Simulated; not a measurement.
The radium ion Ra2+, 86 electrons, occupied as [Rn]. All-electron calculation, Dirac Kohn-Sham, PBEsol, spin-unpolarised, spherical densities, point nucleus; speed of light set to 13703.6 atomic units (100 times the physical value, a model run). Program: a radial shooting solver on a logarithmic mesh with Libxc functionals.

Unscreened Slater integrals over Kohn-Sham orbitals (hartree). Large and small components are both included.

| integral | value |
|---|---|
| F0(6p3/2,6p3/2) | 0.42584 |
| F2(6p3/2,6p3/2) | 0.23404 |
| F0(6p3/2,6p1/2) | 0.42584 |
| G2(6p3/2,6p1/2) | 0.23404 |
| F0(6p3/2,6s1/2) | 0.45021 |
| G1(6p3/2,6s1/2) | 0.30785 |
| F0(6p3/2,5d5/2) | 0.52244 |
| F2(6p3/2,5d5/2) | 0.16466 |
| G1(6p3/2,5d5/2) | 0.045705 |
| G3(6p3/2,5d5/2) | 0.044472 |
| F0(6p1/2,6p1/2) | 0.42584 |
| F0(6p1/2,6s1/2) | 0.45021 |
| G1(6p1/2,6s1/2) | 0.30785 |
| F0(6p1/2,5d5/2) | 0.52244 |
| G3(6p1/2,5d5/2) | 0.044473 |
| F0(6s1/2,6s1/2) | 0.48089 |
| F0(6s1/2,5d5/2) | 0.57885 |
| G2(6s1/2,5d5/2) | 0.068985 |
| F0(5d5/2,5d5/2) | 0.91335 |
| F2(5d5/2,5d5/2) | 0.48506 |
| F4(5d5/2,5d5/2) | 0.32949 |

Time and hardware: the calculation behind this took 0.25 s of wall time on one thread (processor not recorded).
